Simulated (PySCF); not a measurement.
The same groups moved round the core (benzene trifluoromethyl+silyl). All species are isolated molecules in the gas phase. Strings in code marks are SMILES.

Method: M06-2X/def2-TZVP // B3LYP-D3(BJ)/def2-SVP (PySCF). 

```
species                       LUMO (eV)  HOMO (eV)
----------------------------  ---------  ---------
`FC(F)(F)c1ccc([SiH3])cc1`        -0.62      -9.02
`c1(cccc(C(F)(F)F)c1)[SiH3]`        [?]      -8.95
`c1cc(c([SiH3])cc1)C(F)(F)F`      -0.55      -8.92
```

Problem. Fill in the missing entries.

Solution. 
- `c1(cccc(C(F)(F)F)c1)[SiH3]`, LUMO (eV): -0.44
